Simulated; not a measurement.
A set of 12 reactions (atomization), with CCSD(T)/CBS values in kJ/mol:

```tsv
reaction	ΔE
`OBCl` → B• + Cl• + 2 H• + O•	1888.9
`OCCBF` → B• + 2 C• + F• + 6 H• + O•	4361.4
`Cl[SiH2]S[SiH2]Cl` → 2 Cl• + 4 H• + S• + 2 Si•	2790.2
`C=C(F)C#CC` → 5 C• + F• + 5 H•	4844.9
`O=C(S)[NH][GeH3]` → C• + Ge• + 5 H• + N• + O• + S•	3433.4
`[OH][Ge][Cl]` → Cl• + Ge• + H• + O•	1312.7
`Cl[CH2][AlH][SeH]` → Al• + C• + Cl• + 4 H• + Se•	2422.2
`F[Si]1([SiH3])C[SiH2]1` → C• + F• + 7 H• + 3 Si•	3961.5
`CC[SiH](Cl)OC` → 3 C• + Cl• + 9 H• + O• + Si•	5710.0
`N/C=C\F` → 2 C• + F• + 4 H• + N•	3109.9
`CCC(C)(C)O` → 5 C• + 12 H• + O•	7116.2
`B1CO1` → B• + C• + 3 H• + O•	2361.2
```

Calculated with an electronic-structure code (gas phase, PBE0-D4/def2-TZVP geometries, no zero-point term in ΔE). CBS: MP2 limit from def2 TZ/QZ plus the TZ coupled-cluster correction, frozen cores. Small cases extrapolate CCSD(T) itself. Functionals use def2-TZVPP. No spin–orbit coupling; open shells (•) take unrestricted orbitals. Spin–orbit coupling would lower the free atoms: a little for Al, B, C, Cl, F, O, S, Si; clearly for Ge, Se. Bonds to Ge, Se are less sure, by a few kJ/mol each and by 10 to 20 or more in all where they break to atoms, as the def2 sets lack core-valence functions. Scalar relativity is left out up to krypton. One conformer a species, not always the lowest. Close contacts that the SMILES don't draw, and that count in the energies: H···Si 1.64 Å in `F[Si]1([SiH3])C[SiH2]1`.

(1) Give the mean, mean absolute and largest difference (level minus CCSD(T)/CBS, kJ/mol) for: PBE-D4, r2SCAN-D4, ωB97X-V, ωB97M-V, B2PLYP, r2SCAN, MP2/def2-TZVPP, SCS-MP2/def2-TZVPP, CCSD/def2-TZVPP, HF/def2-QZVPP, MP2/def2-QZVPP, HF/CBS(def2), MP2/CBS(def2), CCSD/CBS(def2). (Estimate.)

The largest T1 diagnostic in the set is 0.018, for Al• (customary mark 0.045).

CCSD(T)/CBS is a level of theory with its own doubt, and the functionals carry their triple-zeta basis error, so these figures describe this set and don't rank the functionals.

Results:

(1) Computed: 
```csv
level,mean,mean absolute,largest
PBE-D4,75.0,77.0,203.0
r2SCAN-D4,14.8,15.2,45.4
ωB97X-V,9.6,11.0,28.9
ωB97M-V,11.8,14.9,25.1
B2PLYP,-41.6,41.6,-78.0
r2SCAN,9.8,11.6,40.7
MP2/def2-TZVPP,-29.8,36.6,-88.4
SCS-MP2/def2-TZVPP,-54.1,54.1,-102.3
CCSD/def2-TZVPP,-151.9,151.9,-239.2
HF/def2-QZVPP,-976.1,976.1,-1798.4
MP2/def2-QZVPP,26.6,30.5,87.0
HF/CBS(def2),-975.4,975.4,-1797.4
MP2/CBS(def2),65.7,65.7,135.2
CCSD/CBS(def2),-56.9,56.9,-90.6
```

Wall times of runs on species here (4 to 18 atoms): PBE-D4/def2-TZVPP single point (12 runs), 0.9 to 16 s each on 2 to 4 threads, plus one NVIDIA H100 GPU for 2 of the runs; wB97X-V/def2-TZVPP single point (12 runs), 2.4 to 15 s each on 2 to 4 threads, plus one NVIDIA H100 GPU for 2 of the runs; PBE0-D4/def2-TZVP relaxation (12 runs), 8.5 to 76 s each on 2 to 4 threads, plus one NVIDIA H100 GPU for 3 of the runs; CCSD(T)/def2-QZVPP single point (2 runs), 10 s to 4.8 min each on 2 threads, plus one NVIDIA H100 GPU for one of the runs. They ran on various AMD EPYC, Arm Neoverse and Intel Xeon processors (where recorded). Some hosts and some GPUs were shared, and the program was a development build.
